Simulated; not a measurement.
Consider the cleavage of the B–Si bond: `C[SiH2]BO` + `CCO` → `CCOBO` + `C[SiH3]`.

Calculated with an electronic-structure code (gas phase, PBE0-D4/def2-TZVP geometries, no zero-point term in ΔE). CCSD(T)/CBS adds triple-zeta CCSD(T) − MP2 to the extrapolated MP2 energy (def2 sets, frozen cores). This one scheme is used for every species. Functionals use def2-TZVPP. B3LYP here is the variant with VWN-RPA as its local correlation; programs differ in this. One conformer a species, not always the lowest.

```json
{"level": "r2SCAN-D4", "ΔE (kJ/mol)": "-171.7", "difference from CCSD(T)/CBS": "-2.7"}
{"level": "ωB97X-V", "ΔE (kJ/mol)": "-168.8", "difference from CCSD(T)/CBS": "0.2"}
{"level": "PBE0", "ΔE (kJ/mol)": "-163.1", "difference from CCSD(T)/CBS": "5.9"}
{"level": "B3LYP", "ΔE (kJ/mol)": "-173.3", "difference from CCSD(T)/CBS": "-4.3"}
{"level": "HF/def2-TZVPP", "ΔE (kJ/mol)": "-187.4", "difference from CCSD(T)/CBS": "-18.4"}
{"level": "SCS-MP2/def2-TZVPP", "ΔE (kJ/mol)": "-176.8", "difference from CCSD(T)/CBS": "-7.8"}
{"level": "MP2/def2-QZVPP", "ΔE (kJ/mol)": "-175.8", "difference from CCSD(T)/CBS": "-6.8"}
{"level": "SCS-MP2/def2-QZVPP", "ΔE (kJ/mol)": "-175.9", "difference from CCSD(T)/CBS": "-6.9"}
{"level": "MP2/CBS(def2)", "ΔE (kJ/mol)": "-174.6", "difference from CCSD(T)/CBS": "-5.6"}
{"level": "CCSD/CBS(def2)", "ΔE (kJ/mol)": "-170.2", "difference from CCSD(T)/CBS": "-1.2"}
{"level": "CCSD(T)/CBS", "ΔE (kJ/mol)": "-169.0", "difference from CCSD(T)/CBS": "0"}
```

Largest T1 diagnostic among the species: 0.013.

From PBE to PBE0 (25 % exact exchange), in def2-TZVPP and without D4, ΔE moves by −4.8 kJ/mol. In def2-TZVPP, CCSD(T) changes the Hartree–Fock value by +16.2 kJ/mol (the triples alone add +1.2 kJ/mol) and MP2 changes it by +10.6 kJ/mol.

CCSD(T)/CBS has its own doubt, a few kJ/mol and more with outer-core shells, so smaller differences from it don't rank the levels.

Wall times of runs on species here (8 to 12 atoms): PBE0-D4/def2-TZVPP single point (4 runs), 0.7 to 3.7 s each; r2SCAN-D4/def2-TZVPP single point (4 runs), 1.4 to 6.5 s each; wB97X-V/def2-TZVPP single point (4 runs), 2.1 to 11 s each; MP2/def2-QZVPP single point (3 runs), 15 to 28 s each; PBE0-D4/def2-TZVP vibrational analysis (3 runs), 18 s to 2.9 min each; CCSD(T)/def2-TZVPP single point (4 runs), 3.9 s to 7.1 min each. They ran on 2 to 4 threads of Arm Neoverse V1 or Arm Neoverse V2 (where recorded). Some hosts were shared, so the times are rough. The program was a development build.
